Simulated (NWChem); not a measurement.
|  | SMILES | formula | geometry optimised at |
|---|---|---|---|
| A | C[Te]Cl | CH3ClTe | PBE0/def2-SVP |
| B | [OH][Cd][GeH3] | CdGeH4O | PBE0/def2-SVP |
| C | CN(C)[TeH] | C2H7NTe | PBE-D3(BJ)/def2-SVP |
| D | [OH][Al]([F])[Cl] | AlHOClF | PBE0/def2-SVP |

Problem. Rank by dipole moment, lowest first, as NWChem gives it at BP86/def2-SVP; def2 core potentials past Kr. Flexible species stand in one conformer each, which need not be the lowest.

Solution. C (0.70 D), B (1.37 D), D (1.90 D), A (2.45 D)
